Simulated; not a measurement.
Ce, configuration [Xe] 4f1 5d1 6s2.

Calculated with a radial shooting solver on a logarithmic mesh with Libxc functionals: scalar-relativistic Kohn-Sham, revPBE, spin-polarised, spherical densities, finite nucleus; open shells are filled with parallel spins first (spin-orbit coupling, left out, can overturn this in heavy ions); Fermi nuclear charge, rms radius 4.8771 fm.

Energy parts (hartree):
part                       energy
total                  -8860.3188
kinetic                 9390.3006
electron-nucleus      -21461.3573
Hartree                 3420.2141
exchange-correlation    -209.4762

Orbitals (lengths in bohr, moments of r in powers of bohr):
orbital  occ.  eigenvalue (hartree)      <r^4>
1s down     1             -1479.811  1.775e-06
1s up       1             -1479.811  1.775e-06
2s up       1             -236.9447  0.0002930
2s down     1             -236.9437  0.0002930
2p up       3             -212.2041  0.0002145
2p down     3             -212.2034  0.0002145
3s up       1             -51.02663    0.01191
3s down     1             -51.01710    0.01190
3p up       3             -43.15773    0.01244
3p down     3             -43.14817    0.01243
3d up       5             -31.98240    0.01034
3d down     5             -31.97456    0.01033
4s up       1             -10.33746     0.3050
4s down     1             -10.30914     0.3048
4p up       3              -7.76906     0.4002
4p down     3              -7.74049     0.3999
4d up       5              -4.07217     0.6710
4d down     5              -4.04303     0.6707
5s up       1              -1.50288      9.850
5s down     1              -1.47401      9.844
5p up       3              -0.86544      18.92
5p down     3              -0.83655      18.98
4f up       1              -0.20895      7.890
4f down     0              -0.17912      8.269
6s up       1              -0.14202      684.7
6s down     1              -0.12803      791.9
5d up       1              -0.12162      207.0
5d down     0              -0.09731      265.1
6p up       0              -0.05184       2648
6p down     0              -0.04526       3259

The highest occupied level is 5d up at -3.309 eV. The configuration is held as typed, so some empty levels lie below it. The spin density at the nucleus is 0.495 e/bohr^3 (1s 0.010, 2s -0.137, 3s -1.322, 4s -0.064, 5s 0.156, 6s 1.852). The density falls to 0.001 e/bohr^3 at r = 5.44 bohr. Spin moment in Bohr magnetons: 2.

The run behind this needed 0.27 s on one thread (processor not recorded).
